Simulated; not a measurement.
A barrier at the coupled-cluster level

Start structure (C2H6BFO, closed shell), relaxed at PBE0-D4/def2-TZVP:

```
11
angstrom
B -0.4058 -0.3522 -0.0450
F -1.4281 0.0772 -0.8023
O 0.6620 0.4497 0.1341
C 0.7673 1.7387 -0.4406
H -0.1203 2.0030 -1.0176
C -0.4779 -1.7671 0.6094
H 1.6422 1.7613 -1.0930
H 0.9085 2.4669 0.3600
H -1.3560 -1.8415 1.2582
H 0.4102 -2.0000 1.1962
H -0.6020 -2.5360 -0.1592
```

The step: C₂H₆BFO ([CH3][O][B]([CH3])[F]) → C₂H₅BO ([CH3][B]1[CH2][O]1) + HF; bonds formed: B1–C4, F2–H5; bonds broken: B1–F2, C4–H5. Basis: def2-TZVPP and def2-QZVPP; cores frozen in the correlated methods. Extrapolation: Hartree–Fock as exp(−7.88 √X), correlation as X^−2.97. Energies below are by CCSD(T) at an estimated basis limit (MP2 extrapolated from triple and quadruple zeta, plus CCSD(T) − MP2 in triple zeta).

Q: What are the electronic barrier and the energy of the step, from the start structure to the end structure? (To be estimated.)

A: The calculation gives: Barrier 3.907 eV; step energy 2.940 eV (uphill); reverse barrier, their difference, 0.967 eV. Barrier and step energy count from the start structure, the reverse barrier from the end structure.

The saddle point: One imaginary mode of 1038i cm⁻¹.
```
 pair  start (Å)  saddle (Å)  end (Å)
B1–C4       2.43        1.62     1.54
F2–H5       2.34        1.11     0.94
B1–F2       1.34        1.77     3.07
C4–H5       1.09        1.52     2.04
```

Zero-point energy (harmonic, PBE0-D4): ZPE is 2.356 eV at the start and 2.192 eV at the saddle, so the barrier goes from 3.907 to 3.742 eV.

T1 diagnostic: at most 0.014.

Labels in which every atom is bracketed show which atoms are joined, not bond orders.

For scale, one of the runs: CCSD(T)/def2-TZVPP, 239 basis functions, launched by `dft run in.yaml --threads 4 --pin off --events-out ev --progress --plain --max-ram 9574MiB`. Hardware: 4 CPU threads of an Arm Neoverse V1, shared host. Wall time 2.2 min; peak host memory 5 GiB.
